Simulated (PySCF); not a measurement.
# Continuum solvent and chemical shifts

Geometry (Å), atoms numbered from 1 in this order:
```xyz
19

C     3.928    1.176    1.361
C     2.942    0.647    0.894
C     1.784    0.026    0.332
C     1.836   -0.306   -1.067
N     1.856   -0.571   -2.196
C     0.671   -0.244    1.056
C    -0.580   -0.861    0.531
C    -1.711    0.147    0.481
C    -2.759    0.053    1.307
C    -1.568    1.234   -0.539
H     4.803    1.643    1.773
H     0.680    0.050    2.110
H    -0.867   -1.695    1.191
H    -0.404   -1.273   -0.476
H    -3.576    0.779    1.271
H    -2.841   -0.755    2.039
H    -0.641    1.811   -0.380
H    -1.498    0.810   -1.554
H    -2.416    1.932   -0.511
```

GIAO PBE0/pcSseg-1 in PySCF 2.14 on one PBE0-D3(BJ)/def2-SVP conformer, non-relativistic, equivalent nuclei averaged. Solvents enter as an IEF-PCM continuum (benzene with ε = 2.3, acetonitrile with ε = 35.7) around the gas-phase geometry. Shifts are referred to TMS computed in the same medium.

Gas phase, δ in ppm: C6 171.5, C8 150.1, C9 122.9, C4 119.4, C3 104.4, C1 89.1, C2 80.1, C7 45.1, C10 23.5, H12 6.78, H15 5.25, H16 5.21, H13/H14 3.17, H11 3.14. Dipole moment 3.77 D.

Task: How does each δ change in the continuum?

Result: 
```tsv
atoms	environment	Δδ, benzene	Δδ, acetonitrile
C6	alkene CH	+4.3	+9.6
C8	fully substituted alkene carbon	+0.9	+1.9
C9	terminal =CH2 carbon	+0.6	+1.4
C4	nitrile carbon	+2.2	+4.8
C3	fully substituted alkene carbon	-1.3	-3.0
C1	terminal alkyne carbon	+1.1	+2.4
C2	alkyne carbon	+0.2	+0.4
C7	allylic sp3 CH2	+0.7	+1.5
C10	allylic methyl carbon	+0.3	+0.7
H12	hydrogen on an alkene CH	+0.26	+0.57
H15	hydrogen on a terminal =CH2 carbon	+0.07	+0.15
H16	hydrogen on a terminal =CH2 carbon	+0.07	+0.18
H13/H14	hydrogen on an allylic sp3 CH2	+0.07	+0.16
H11	hydrogen on a terminal alkyne carbon	+0.23	+0.50
```

Changes are relative to the gas phase. The dipole moment becomes 4.31 D in benzene, 5.00 D in acetonitrile.

Task: Which nuclei move most (in ppm), and what does the model miss?

Result: C6 (alkene CH, +9.6 ppm) in acetonitrile. A continuum only polarises the solute; specific hydrogen bonds, the anisotropy of aromatic solvents and changes of geometry or conformer are outside it.

Run times: 3 timed runs behind this (PBE0/pcSseg-1 NMR shielding; inputs of 19 atoms) needed 42 to 68 s of wall time each, on one thread of Intel Xeon Platinum 8259CL (where recorded). Some hosts were shared with other jobs.
